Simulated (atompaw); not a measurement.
**Logarithmic derivatives: Ra, PAW (atompaw)**

```
Element                 : Ra (Z = 88)
Generator               : atompaw 4.2.0.5
Type                    : PAW
Functional              : PBEsol
Relativity              : scalar-relativistic
Frozen core             : [Xe] 4f14 5d10 6s2
Valence charge          : 8
Reference configuration : 6p6 6d0 7s2 7p0
Partial waves           : 7s (bound): rc 3.00 bohr; 7s channel at 3.9 Ry: rc 3.00 bohr; 6p (bound): rc 2.65 bohr; 7p (bound, empty): rc 3.00 bohr; 6d (bound, empty): rc 3.00 bohr; 6d channel at 3.5 Ry: rc 3.00 bohr
Local potential         : bessel scheme, radius 2.35 bohr
Core correction         : smooth core density matched at 2.65 bohr
Augmentation charge     : gaussian compensation charge, radius 2.80 bohr; PAW radius 3.00 bohr; waves and projectors: custom polynom2 7 10 vanderbiltortho
```

The phase is arctan(r·u′/u) with u = r·R(r), unwrapped; energies in Ry, scanned from -3 to 5 Ry. A pole is an energy at which the radial function vanishes at the test radius. The pseudo phase is shifted by a multiple of π to meet the all-electron one at the reference energy, and phase errors are pseudo minus all-electron; the curves can meet again beyond the range given. Levels narrower than the energy grid can be missing from the lists of poles.

```
channel  radius (bohr)  reference energy (Ry)  poles, all-electron  poles, pseudo  unbroken range about the reference energy with phases within 0.05 rad  phase error 1 Ry above the reference energy (rad)
      s           3.02                  -0.24          -2.42, 3.39    -0.72, 3.39                                                            -0.6 to 0.5                                             +0.050
      p           3.02                  -0.07                -0.77    -0.77, 0.92                                                              below 0.5                                             -2.772
      d           3.02                  -0.10                 1.43           1.44                                                        the whole range                                             +0.001
```

Note: ghost state, extra bound levels that the all-electron valence spectrum of the same l lacks: s at -10.3 eV. A true bound ghost makes a file unfit for plane-wave use.

Phases in the s channel:

| E (Ry) | all-electron | pseudo |
| --- | --- | --- |
| -3.00 | 1.185 | 1.372 |
| -2.76 | 0.623 | 1.363 |
| -2.52 | -1.458 | 1.352 |
| -2.28 | -1.653 | 1.340 |
| -2.04 | -1.718 | 1.326 |
| -1.80 | -1.758 | 1.308 |
| -1.56 | -1.791 | 1.287 |
| -1.32 | -1.823 | 1.259 |
| -1.08 | -1.859 | 1.219 |
| -0.84 | -1.903 | 1.099 |
| -0.60 | -1.960 | -1.932 |
| -0.36 | -2.039 | -2.038 |
| -0.12 | -2.160 | -2.159 |
| 0.12 | -2.364 | -2.353 |
| 0.36 | -2.732 | -2.698 |
| 0.60 | -3.313 | -3.256 |
| 0.84 | -3.847 | -3.806 |
| 1.08 | -4.162 | -4.141 |
| 1.32 | -4.337 | -4.327 |
| 1.56 | -4.444 | -4.440 |
| 1.80 | -4.515 | -4.513 |
| 2.04 | -4.566 | -4.566 |
| 2.28 | -4.604 | -4.605 |
| 2.52 | -4.635 | -4.636 |
| 2.76 | -4.660 | -4.662 |
| 3.00 | -4.682 | -4.683 |
| 3.24 | -4.701 | -4.702 |
| 3.48 | -4.718 | -4.719 |
| 3.72 | -4.735 | -4.735 |
| 3.96 | -4.750 | -4.750 |
| 4.20 | -4.766 | -4.766 |
| 4.44 | -4.781 | -4.783 |
| 4.68 | -4.798 | -4.803 |
| 4.92 | -4.816 | -4.829 |

Cost: the atompaw run behind this took 14 s of wall time on one thread (processor not recorded).
